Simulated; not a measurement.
Gas-phase electronic energies from the program, PBE0-D4/def2-TZVP geometries. CCSD(T)/CBS is the MP2 limit (def2-TZVPP, def2-QZVPP) plus CCSD(T) − MP2 in def2-TZVPP, frozen cores. This one scheme is used for every species. DFT in def2-TZVPP. One conformer a species, not always the lowest.

Reaction (cleavage of the B–Si bond): `OB[SiH2][SiH2]F` + `OCO` → `OBOCO` + `F[SiH2][SiH3]`

| level | ΔE (kcal/mol) |
| --- | --- |
| PBE-D4 | -30.0 |
| PBE0 | -32.4 |
| CCSD/def2-TZVPP | -35.1 |
| MP2/def2-QZVPP | -35.3 |

**Question.** What does CCSD(T)/CBS give? (Estimate.)

**Answer.** The program gave: -33.7 kcal/mol. The listed levels differ from it by 3.7, 1.3, -1.4, -1.6 kcal/mol.

Largest T1 diagnostic among the species: 0.014.

From PBE to PBE0 (25 % exact exchange), in def2-TZVPP and without D4, ΔE moves by −1.7 kcal/mol. In def2-TZVPP, CCSD(T) changes the Hartree–Fock value by +6.3 kcal/mol (the triples alone add +0.9 kcal/mol) and MP2 changes it by +5.1 kcal/mol.

CCSD(T)/CBS has its own doubt, a few kJ/mol and more with outer-core shells, so smaller differences from it don't rank the levels.

Wall-clock times of runs on species here (7 to 11 atoms): PBE-D4/def2-TZVPP single point (4 runs), 1 to 2.2 s each on 2 to 4 threads; PBE0-D4/def2-TZVP vibrational analysis, 40 s on 2 threads. They ran on various AMD EPYC, Arm Neoverse and Intel Xeon processors (where recorded). Some hosts were shared with other jobs. The program was a development build.
